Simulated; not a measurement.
Reactions of CH$_{6}$BFOSi (`FCOB[SiH3]`).

Gas-phase electronic energies from the program, PBE0-D4/def2-TZVP geometries. CCSD(T)/CBS is the MP2 limit (def2-TZVPP, def2-QZVPP) plus CCSD(T) − MP2 in def2-TZVPP, frozen cores. This one scheme is used for every species. One conformer a species, not always the lowest.

(1) Order these by ΔE at CCSD(T)/CBS, lowest first. (Estimate.)
A. `FCOB[SiH3]` + `O[SiH3]` → `[SiH3]BO[SiH3]` + `OCF`
B. `FCOB[SiH3]` → `CB(F)[SiH2]O`
C. `FCOB[SiH3]` + CH₃SH → `CSB[SiH3]` + `OCF`
D. `FCOB[SiH3]` → `[CH]F` + `OB[SiH3]`
E. `FCOB[SiH3]` + `CO[SiH](O)F` → `CO[SiH](F)O[SiH3]` + `BOCF`
F. `FCOB[SiH3]` + `CBN[SiH3]` → `CBN([SiH3])[SiH3]` + `BOCF`
G. `FCOB[SiH3]` + H₂ → `BOCF` + SiH₄
H. `FCOB[SiH3]` + H₂ → `COB[SiH3]` + H–F

Largest T1 diagnostic: 0.018, for `[CH]F`.

Answers

(1) B (-242.0 kJ/mol), E (-129.9 kJ/mol), H (-85.9 kJ/mol), F (-64.3 kJ/mol), G (-45.8 kJ/mol), A (-6.7 kJ/mol), C (+9.9 kJ/mol), D (+343.4 kJ/mol).

Wall times of runs on species here: PBE0-D4/def2-TZVP vibrational analysis (16 runs), 0.15 s to 3.5 min each. They ran on 2 to 4 threads of various AMD EPYC, Arm Neoverse and Intel Xeon processors (where recorded), plus one NVIDIA H100 GPU for one of the runs. Some shared hosts and GPUs; development build.
